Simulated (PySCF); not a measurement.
Cards and structures have been mixed up. Pair them.

Structures:
1. `[H][Hf+]1234([H])([H])<-[cH]5[cH]->1[cH]->2[c-]->3(C)[cH]->45`
2. `C=C[C@@H]1C=C[C@@H]2C[C@]12F`
3. `[CH3][Cd][SiH3]`
4. `CCC(=[Se])CC`

Card P (geometry PBE0-D3(BJ)/def2-SVP):
- Rotational constants A, B, C: 2.530, 1.508, 1.145 GHz
- Static isotropic polarisability (B3LYP/def2-SVPD): 91.0 au
- Strongest line among the 6 lowest singlet transitions (TDDFT B3LYP/def2-SVPD): S1 at 5.66 eV (219 nm, f = 0.126)
- Dipole moment (B3LYP/def2-SVPD): 1.57 D
- Lowest singlet excitation (TDDFT B3LYP/def2-SVPD): 5.66 eV (219 nm, f = 0.126)

Card Q (geometry PBE0-D3(BJ)/def2-SVP):
* Rotational constants A, B, C: 2.321, 1.895, 1.148 GHz
* Static isotropic polarisability (CAM-B3LYP/def2-SVPD): 91.3 au
* 13C chemical shifts (computed TMS as zero) by class (GIAO CAM-B3LYP/pcSseg-1): 327.7 (1 C), 51.3 (2 C), 18.6 (2 C) ppm
* Strongest line among the 10 lowest singlet transitions (TDDFT CAM-B3LYP/def2-SVPD): S2 at 5.00 eV (248 nm, f = 0.222)
* Lowest triplet excitation (Tamm–Dancoff) (TDA CAM-B3LYP/def2-SVPD): 1.83 eV
* Lowest singlet excitation (TDDFT CAM-B3LYP/def2-SVPD): 2.23 eV (557 nm, f = 0.000)

Card R (geometry PBE0-D3(BJ)/def2-SVP):
* Rotational constants A, B, C: 55.865, 1.869, 1.869 GHz
* Static isotropic polarisability (B3LYP/def2-SVPD): 83.2 au
* HOMO energy (B3LYP/def2-SVPD): -6.60 eV
* Strongest line among the 10 lowest singlet transitions (TDDFT B3LYP/def2-SVPD): S3 at 5.82 eV (213 nm, f = 0.610)
* Lowest triplet excitation (Tamm–Dancoff) (TDA B3LYP/def2-SVPD): 4.26 eV
* Dipole moment (B3LYP/def2-SVPD): 0.86 D

Card S (geometry PBE0-D3(BJ)/def2-SVP):
* Rotational constants A, B, C: 2.512, 1.413, 1.167 GHz
* Static isotropic polarisability (B3LYP/def2-SVPD): 109.9 au
* Strongest line among the 10 lowest singlet transitions (TDDFT B3LYP/def2-SVPD): S8 at 4.79 eV (259 nm, f = 0.063)
* Dipole moment (B3LYP/def2-SVPD): 2.14 D
* Lowest triplet excitation (Tamm–Dancoff) (TDA B3LYP/def2-SVPD): 3.98 eV
* HOMO energy (B3LYP/def2-SVPD): -7.25 eV
* Lowest singlet excitation (TDDFT B3LYP/def2-SVPD): 4.32 eV (287 nm, f = 0.000)

All species are isolated and taken at one optimised geometry (atoms past krypton carry core potentials, spin–orbit coupling is left out). Electronic properties by PySCF. NMR classes are plain means over equivalent atoms (diastereotopic ones count apart unless rotation or inversion swaps them), as if these changed places fast.

Task: Which card belongs to which structure?

Result: P = 2, Q = 4, R = 3, S = 1. What ties each card to its structure:
- 1 (card S), C6H10Hf, monoisotopic mass 262.0 u, 7 heavy atoms: an asymmetric top with C = 1.167 GHz; polarisability 109.9 au for 118 electrons; dipole 2.14 D.
- 2 (card P), C8H9F, monoisotopic mass 124.1 u, 9 heavy atoms: an asymmetric top with C = 1.145 GHz, the lowest such constant on the cards; polarisability 91.0 au for 66 electrons; dipole 1.57 D.
- 3 (card R), CH6CdSi, monoisotopic mass 159.9 u, 3 heavy atoms: a nearly prolate symmetric top with C = 1.869 GHz, the highest such constant on the cards; polarisability 83.2 au for 74 electrons; dipole 0.86 D.
- 4 (card Q), C5H10Se, monoisotopic mass 150.0 u, 6 heavy atoms: 5 C in 3 classes; the least shielded carbon (327.7 ppm) is a carbon bonded to 2 C and Se; an asymmetric top with C = 1.148 GHz; polarisability 91.3 au for 74 electrons. NMR values of atoms bound to Se lack the spin–orbit term that these neighbours bring.

Wall times: CAM-B3LYP/pcSseg-1 NMR shielding (16 atoms), 49 s; TDDFT B3LYP/def2-SVPD (3 runs, 9 to 18 atoms), 18 s to 2.2 min each; PBE0-D3(BJ)/def2-SVP geometry optimisation (4 runs, 9 to 18 atoms), 15 s to 7.1 min each; TDDFT CAM-B3LYP/def2-SVPD (16 atoms), 3.5 min. They ran on one thread of Intel Xeon Platinum 8375C or Intel Xeon at 2.5 GHz (where recorded). The times give a sense of scale, and aren't a controlled comparison. Some hosts were shared, so the times are rough.
